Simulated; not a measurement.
Values are calculated unless marked as measured or tabulated.
All-electron atom: Yb I in [Xe] 4f14 6s2. Level of theory: scalar-relativistic Kohn-Sham, BLYP, spin-polarised, spherical densities, point nucleus (a radial shooting solver on a logarithmic mesh with Libxc functionals).

Normalised radial functions P(r) = r R(r), r in bohr:

r               5p       6s      4f
0.0007172   0.0007   0.0110  0.0000
0.0009797   0.0012   0.0141  0.0000
0.001338    0.0021   0.0179  0.0000
0.001829    0.0035   0.0225  0.0000
0.002498    0.0059   0.0279  0.0000
0.003386    0.0098   0.0336  0.0000
0.004625    0.0163   0.0395  0.0000
0.006319    0.0271   0.0442  0.0000
0.008633    0.0441   0.0461  0.0000
0.01179     0.0699   0.0424  0.0001
0.01611     0.1062   0.0300  0.0003
0.02201     0.1520   0.0066  0.0010
0.03007     0.1980  -0.0262  0.0029
0.04108     0.2220  -0.0591  0.0082
0.05568     0.1890  -0.0724  0.0220
0.07606     0.0643  -0.0449  0.0561
0.1039     -0.1379   0.0267  0.1314
0.142      -0.3029   0.0961  0.2761
0.1939     -0.2464   0.0821  0.5086
0.2649      0.0897  -0.0393  0.8014
0.362       0.4356  -0.1482  1.0565
0.4945      0.3694  -0.0834  1.1479
0.6756     -0.1662   0.1252  1.0335
0.9156     -0.7355   0.2515  0.7982
1.251      -0.9500   0.1397  0.5348
1.709      -0.7489  -0.1598  0.3181
2.334      -0.3978  -0.4483  0.1709
3.189      -0.1405  -0.5641  0.0839
4.357      -0.0304  -0.4775  0.0371
5.952      -0.0035  -0.2813  0.0141
8.132      -0.0002  -0.1098  0.0042
11.11      0.0000  -0.0260  0.0009

5p: eigenvalue -27.209 eV, 3 radial nodes at r = 0.0847, 0.247, 0.623 bohr, <r> = 1.45 bohr, 90 % of the charge inside 2.16 bohr. 6s: eigenvalue -3.813 eV, 5 radial nodes at r = 0.0236, 0.0938, 0.243, 0.566, 1.47 bohr, <r> = 3.91 bohr, 90 % of the charge inside 5.86 bohr. 4f: eigenvalue -2.800 eV, 0 radial nodes, <r> = 0.793 bohr, 90 % of the charge inside 1.39 bohr.

Run time: the calculation behind this took 0.73 s of wall time on one thread (processor not recorded).
